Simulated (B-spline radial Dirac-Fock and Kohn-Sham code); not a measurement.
The L3-M45M45 Auger spectrum of Es⁷⁺

System: einsteinium as Es⁷⁺, configuration [Rn] 5f6.

The run's input, task.json:

```json
{"items": [{
  "Z": 99,
  "q": 7,
  "cfg": [[1, 0, 2], [2, 0, 2], [2, 1, 6], [3, 0, 2], [3, 1, 6], [3, 2, 10], [4, 0, 2], [4, 1, 6], [4, 2, 10], [4, 3, 14], [5, 0, 2], [5, 1, 6], [5, 2, 10], [5, 3, 6], [6, 0, 2], [6, 1, 6]],
  "A": 252,
  "rrms": 5.8505,
  "do": ["binding", "quiet", "double"]
}]}
```

Launch: `python xray_run.py task.json out`

The computed values come from a radial finite-basis atomic code: Dirac-Fock (average of configuration) total-energy differences with a finite nucleus, the Breit interaction including its frequency dependence, and self-energy and vacuum-polarisation corrections. The two-hole levels come from diagonalising the Coulomb interaction among the jj configurations; intensities are independent-particle Coulomb rates. Kinetic energies are from the vacuum level. The model has no electron correlation. Open outer shells are spectators and are not coupled to the holes.

| kinetic energy (eV) | J | leading jj holes (weight) | leading LS term (weight) | intensity (%) |
| --- | --- | --- | --- | --- |
| 10869.6 | 0 | M4M4 (1.00) | ³P0 (0.56) | 0.5 |
| 10902.9 | 2 | M4M4 (1.00) | ³F2 (0.64) | 2.7 |
| 11139.6 | 4 | M4M5 (1.00) | ¹G4 (0.83) | 47.2 |
| 11140.7 | 1 | M4M5 (1.00) | ³P1 (1.00) | 0.4 |
| 11147.0 | 2 | M4M5 (1.00) | ³P2 (0.51) | 6.1 |
| 11160.6 | 3 | M4M5 (1.00) | ³F3 (1.00) | 8.1 |
| 11366.2 | 0 | M5M5 (1.00) | ¹S0 (0.56) | 1.5 |
| 11394.7 | 2 | M5M5 (1.00) | ¹D2 (0.48) | 7.7 |
| 11406.5 | 4 | M5M5 (1.00) | ³F4 (0.83) | 25.8 |

The strongest line, by its leading LS label ¹G4, lies at 11139.6 eV. The mean weight of the leading component is 1.00 in jj and 0.71 in LS coupling, so jj labels describe these levels better.

Run: 60 s of CPU time on 1 thread of Intel(R) Xeon(R) Platinum 8559C (shared host), peak memory 0.62 GiB.
